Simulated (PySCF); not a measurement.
Several molecules and their computed UV-vis stick spectra, shuffled. Computed with TDDFT PBE0/def2-SVPD, vertical, gas phase, core orbitals frozen in the response in PySCF 2.14.0, density-fitted response routines. Geometries: PBE0-D3(BJ)/def2-SVP; one conformer of each isolated species. Triplets are in the Tamm–Dancoff approximation. Relativistic effects are left out although some hold elements past zinc.

A. `C[N](C)[Ge]([N](C)C)([N](C)C)[CH]=C`
B. `C=CCn1ncc([SiH3])n1`
C. `CC1=PC(Cl)=PC=P1`
D. `C[CH2][Ga]([CH2]C)([CH2]C)<-[S](C)C`

Lowest singlet levels (six at most, fewer where fewer were computed) with oscillator strengths:

1. 202 nm (f 0.257); 199 nm (f 0.001); 189 nm (f 0.024); 188 nm (f 0.031); 180 nm (f 0.012); 176 nm (f 0.010); T1 4.34 eV
2. 354 nm (f 0.006); 341 nm (f 0.003); 338 nm (f 0.009); 326 nm (f 0.000); 319 nm (f 0.011); 308 nm (f 0.053); T1 2.46 eV
3. 223 nm (f 0.006); 223 nm (f 0.005); 220 nm (f 0.010); 217 nm (f 0.014); 212 nm (f 0.006); 210 nm (f 0.008); T1 5.47 eV
4. 273 nm (f 0.005); 268 nm (f 0.001); 256 nm (f 0.016); 228 nm (f 0.013); 226 nm (f 0.006); 220 nm (f 0.012); T1 4.21 eV

Question: Match each spectrum to its molecule.

Answer: 1 = B, 2 = C, 3 = D, 4 = A.
- A: S1 at 4.54 eV, HOMO→LUMO (82%), HOMO-1→LUMO (17%); Löwdin shares by element: HOMO nitrogen 59%, carbon 5% or more (atoms not listed hold the other 37%); LUMO carbon 72% or more, germanium 6%, hydrogen 6% or more (atoms not listed hold the other 17%); HOMO -5.89 and LUMO -0.31 eV.
- B: S1 at 6.12 eV, HOMO→LUMO (94%); Löwdin shares by element: HOMO carbon 45% or more, nitrogen 28% or more (atoms not listed hold the other 27%); LUMO nitrogen 49%, carbon 10% or more (atoms not listed hold the other 41%); HOMO -7.68 and LUMO -0.62 eV.
- C: S1 at 3.50 eV, HOMO→LUMO (43%), HOMO→LUMO+1 (26%), HOMO-2→LUMO+1 (16%); Löwdin shares by element: HOMO phosphorus 30% or more, chlorine 22%, carbon 21% or more (atoms not listed hold the other 27%); LUMO phosphorus 41% or more, carbon 35% or more (atoms not listed hold the other 24%); HOMO -7.28 and LUMO -2.73 eV.
- D: S1 at 5.56 eV, HOMO→LUMO+1 (33%), HOMO→LUMO (31%), HOMO-1→LUMO+1 (21%); Löwdin shares by element: HOMO carbon 49% or more, gallium 18% (atoms not listed hold the other 34%); LUMO (one of a set within 0.03 eV) sulfur 22%, gallium 16%, carbon 10% or more, hydrogen 8% or more (atoms not listed hold the other 44%); HOMO -6.36 and LUMO 0.13 eV.


Timing: 4 timed runs behind this (TDDFT PBE0/def2-SVPD; inputs of 12 to 33 atoms) needed 1.9 to 8.2 min of wall time each, on 1 to 2 threads of various Arm Neoverse and Intel Xeon processors. The hosts were shared, so the times are rough.
